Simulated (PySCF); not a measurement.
**[closo-8-(OMe)B11H10]2-, charge -2**

Geometry (Å), atoms numbered from 1 in this order:
```xyz
26

B     1.3741    0.0396   -0.3779
B    -1.1107    0.8214   -1.6834
B     0.2870    1.3947   -0.7466
B    -1.2862    1.1821    0.0744
B     0.3061   -1.2414    0.2762
B     0.7796   -1.3146   -1.3379
B    -0.9366   -1.1810   -1.2497
B    -1.3417   -0.5270    0.6207
B     0.6053    0.1897   -1.9859
B     0.1307    0.4520    0.8131
B    -2.1545   -0.0938   -0.7696
H     2.5663    0.1780   -0.1567
H    -1.5315    1.4469   -2.6446
H     0.7215    2.5247   -0.8545
H    -1.8807    2.1197    0.5643
H     0.5990   -2.1519    1.0363
H     1.3966   -2.2578   -1.8124
H    -1.4312   -2.1251   -1.8310
H    -1.9092   -1.0172    1.5822
H     1.0854    0.5241   -3.0593
O     0.5534    0.9906    2.1966
C     1.4357    0.2292    2.9109
H     0.9981   -0.7323    3.2483
H     1.7459    0.7840    3.8200
H     2.3492   -0.0214    2.3405
H    -3.3518   -0.2130   -0.9740
```

Total charge -2.

Computed, not measured: GIAO PBE0/def2-SVP magnetisability, rotational g tensor and spin-rotation constants, non-relativistic, gas phase in PySCF. Geometry: GFN2-xTB.

For an ion the centre-of-mass motion in the field is neglected. The highest occupied orbital is unbound at this level, so the values depend on the basis.

Give the nuclear spin-rotation constants along the inertial axes (H = +C I·J) beside the isotropic shieldings.

Rotational constants 1.6084, 0.9043, 0.8287 GHz. A star marks the isotopologue with that one atom substituted, in its own axes.
| atom | isotope | Caa (kHz) | Cbb (kHz) | Ccc (kHz) | mean (kHz) | σ (ppm) |
| --- | --- | --- | --- | --- | --- | --- |
| B1 | 11B | 0.238 | 0.137 | 0.112 | 0.163 | 133.8 |
| B2 | 11B | 0.211 | 0.163 | 0.134 | 0.169 | 127.4 |
| B3 | 11B | 0.135 | 0.146 | 0.158 | 0.146 | 133.7 |
| B4 | 11B | 0.250 | 0.134 | 0.120 | 0.168 | 131.6 |
| B5 | 11B | 0.215 | 0.180 | 0.091 | 0.162 | 132.7 |
| B6 | 11B | 0.259 | 0.208 | 0.134 | 0.200 | 114.4 |
| B7 | 11B | 0.181 | 0.182 | 0.102 | 0.155 | 132.8 |
| B8 | 11B | 0.256 | 0.174 | 0.094 | 0.175 | 128.7 |
| B9 | 11B | 0.160 | 0.206 | 0.143 | 0.170 | 122.9 |
| B10 | 11B | 0.276 | 0.178 | 0.164 | 0.206 | 110.7 |
| B11 | 11B | 0.333 | 0.169 | 0.129 | 0.210 | 114.8 |
| H12 | 1H | -0.051 | -0.006 | -0.042 | -0.033 | 30.4 |
| H13 | 1H | -0.003 | -0.044 | -0.023 | -0.023 | 29.9 |
| H14 | 1H | -0.096 | -0.056 | 0.038 | -0.038 | 29.7 |
| H15 | 1H | -0.086 | 0.013 | -0.040 | -0.038 | 30.4 |
| H16 | 1H | -0.045 | -0.041 | 0.001 | -0.029 | 29.6 |
| H17 | 1H | -0.077 | 0.036 | -0.033 | -0.025 | 28.3 |
| H18 | 1H | -0.027 | -0.062 | -0.008 | -0.032 | 30.5 |
| H19 | 1H | -0.064 | -0.026 | -0.001 | -0.030 | 29.5 |
| H20 | 1H | -0.042 | -0.020 | -0.016 | -0.026 | 29.3 |
| H23 | 1H | -0.135 | -0.062 | 0.069 | -0.043 | 28.1 |
| H24 | 1H | 0.057 | -0.060 | -0.045 | -0.016 | 28.8 |
| H25 | 1H | -0.132 | 0.067 | -0.052 | -0.039 | 28.1 |
| H26 | 1H | -0.023 | 0.009 | -0.036 | -0.017 | 28.3 |
| O21 | 17O* | -0.114 | -0.050 | 0.003 | -0.053 | 351.4 |
| C22 | 13C* | 0.280 | 0.170 | 0.173 | 0.207 | 139.0 |

For the geometry as given, no vibrational averaging.

The PySCF run behind this (26 atoms in its input) took 3.5 min (wall time) on one thread of Intel Xeon at 2.5 GHz, with a peak memory of 1.2 GiB. The host was shared with other jobs, which can slow a run.
